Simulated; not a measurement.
Zero-point energy: PBE against PBE0 for 22 period-4 main-group species (kcal/mol; each level at its own relaxed geometries; where no basis is named, def2-TZVP; DFT functionals carry a dispersion term only where D3 is named).

```tsv
species	quantity	PBE
GeH2(SiH3)2, singlet	harmonic zero-point energy	39.49
C3H10Ge (SMILES C[CH](C)[GeH3]), singlet	harmonic zero-point energy	70.82
Ga(CH3)(OH)2, singlet	harmonic zero-point energy	38.35
ClGe2H3, [Cl][Ge][GeH3] (Cs), singlet	harmonic zero-point energy	14.23
Ge(Me)3Cl (SMILES [CH3][Ge]([CH3])([CH3])[Cl]), singlet	harmonic zero-point energy	67.82
SiBr2, singlet	harmonic zero-point energy	1.27
Ge2H6O2 (SMILES [OH][GeH2][GeH2][OH]), singlet	harmonic zero-point energy	35.83
Ge3H6, [GeH2]1[GeH2][GeH2]1 (D3h), singlet	harmonic zero-point energy	27.61
GeH2(OH)2, singlet	harmonic zero-point energy	26.26
GeCl(OH)3, singlet	harmonic zero-point energy	25.61
SiBr4, singlet	harmonic zero-point energy	3.15
Ge(Me)4 (SMILES [CH3][Ge]([CH3])([CH3])[CH3]), singlet	harmonic zero-point energy	89.04
Ga2H4O2 (SMILES [OH][GaH][O][GaH2]), singlet	harmonic zero-point energy	22.81
CH6GaN, [CH3][GaH][NH2] (Cs), singlet	harmonic zero-point energy	41.32
Ge2H2O2, bonds 2 Ge–H, 4 Ge–O (C2v), singlet	harmonic zero-point energy	13.95
C3H9Ga (SMILES C[CH](C)[GaH2]), singlet	harmonic zero-point energy	64.14
GeH(OH)3, singlet	harmonic zero-point energy	29.60
Ga2H2O2, [OH][GaH][O][Ga] (Cs), singlet	harmonic zero-point energy	14.33
GaCl2(OH), singlet	harmonic zero-point energy	9.84
C2H8Ge2 (SMILES C=[CH][GeH2][GeH3]), singlet	harmonic zero-point energy	49.22
Ge2H4Si2, bonds 2 Ge–H, 4 Ge–Si, 3 H–Si, 1 Si–Si (C1), singlet	harmonic zero-point energy	19.66
Ga(OH)3, singlet	harmonic zero-point energy	24.64
```

Question: Predict the sign and size of the difference between PBE and PBE0 for these rows.

Answer: Over these rows PBE lies above PBE0 in 0 and below it in 22. Mean signed difference -1.17 kcal/mol (median -1.16), mean absolute 1.17 kcal/mol. Range: -2.57 (Ge(Me)4 (SMILES [CH3][Ge]([CH3])([CH3])[CH3]), singlet) to -0.07 (SiBr2, singlet); the mean absolute value is 3.4 % of the mean PBE0 value.

```csv
species,quantity,PBE,PBE0,PBE − PBE0
"Ge(Me)4 (SMILES [CH3][Ge]([CH3])([CH3])[CH3]), singlet",harmonic zero-point energy,89.04,91.60,-2.57
"C3H10Ge (SMILES C[CH](C)[GeH3]), singlet",harmonic zero-point energy,70.82,73.06,-2.24
"C3H9Ga (SMILES C[CH](C)[GaH2]), singlet",harmonic zero-point energy,64.14,66.16,-2.02
"Ge(Me)3Cl (SMILES [CH3][Ge]([CH3])([CH3])[Cl]), singlet",harmonic zero-point energy,67.82,69.81,-1.99
"C2H8Ge2 (SMILES C=[CH][GeH2][GeH3]), singlet",harmonic zero-point energy,49.22,50.94,-1.72
"Ge2H6O2 (SMILES [OH][GeH2][GeH2][OH]), singlet",harmonic zero-point energy,35.83,37.30,-1.47
"GeH2(SiH3)2, singlet",harmonic zero-point energy,39.49,40.78,-1.29
"Ga(CH3)(OH)2, singlet",harmonic zero-point energy,38.35,39.63,-1.28
"CH6GaN, [CH3][GaH][NH2] (Cs), singlet",harmonic zero-point energy,41.32,42.60,-1.28
"GeH(OH)3, singlet",harmonic zero-point energy,29.60,30.85,-1.24
"Ge3H6, [GeH2]1[GeH2][GeH2]1 (D3h), singlet",harmonic zero-point energy,27.61,28.84,-1.23
"GeCl(OH)3, singlet",harmonic zero-point energy,25.61,26.71,-1.09
"GeH2(OH)2, singlet",harmonic zero-point energy,26.26,27.31,-1.05
"Ga(OH)3, singlet",harmonic zero-point energy,24.64,25.68,-1.04
"Ga2H4O2 (SMILES [OH][GaH][O][GaH2]), singlet",harmonic zero-point energy,22.81,23.69,-0.88
"Ge2H4Si2, bonds 2 Ge–H, 4 Ge–Si, 3 H–Si, 1 Si–Si (C1), singlet",harmonic zero-point energy,19.66,20.45,-0.79
"Ge2H2O2, bonds 2 Ge–H, 4 Ge–O (C2v), singlet",harmonic zero-point energy,13.95,14.71,-0.76
"ClGe2H3, [Cl][Ge][GeH3] (Cs), singlet",harmonic zero-point energy,14.23,14.86,-0.63
"Ga2H2O2, [OH][GaH][O][Ga] (Cs), singlet",harmonic zero-point energy,14.33,14.96,-0.63
"GaCl2(OH), singlet",harmonic zero-point energy,9.84,10.24,-0.40
"SiBr4, singlet",harmonic zero-point energy,3.15,3.30,-0.15
"SiBr2, singlet",harmonic zero-point energy,1.27,1.34,-0.07
```

PBE0 is itself an approximate functional, so these are differences between two approximations. How the rows were picked: each rests on the lowest structure that PBE0 found for a species, here main-group singlets alone, and only if it has the bonds drawn (isomer and cluster sets apart). 86 such values of this class stand on points that pass the checks (modes over 15 cm⁻¹, clear bonding, no singlet with degenerate open orbitals and, where defined, T1 under 0.022 for singlets or 0.03 for open shells and <S²> within 0.1 of the pure value); species with a large T1 in CCSD(T) are not taken. For 84 of them PBE reaches like points (same bonds, angles within 12°, torsions within 30°, angle sums at three-coordinate atoms within 8°) that pass too; the other 2 are left out, so the spread may be understated. These 22, one a species, are a random draw from those not tabulated elsewhere. Differences are taken before rounding.

C3H10Ge (SMILES C[CH](C)[GeH3]), singlet, C3H9Ga (SMILES C[CH](C)[GaH2]), singlet: The multiplicity was held at 1; other spin states were not compared, but both are ordinary closed-shell molecules with singlet ground states.
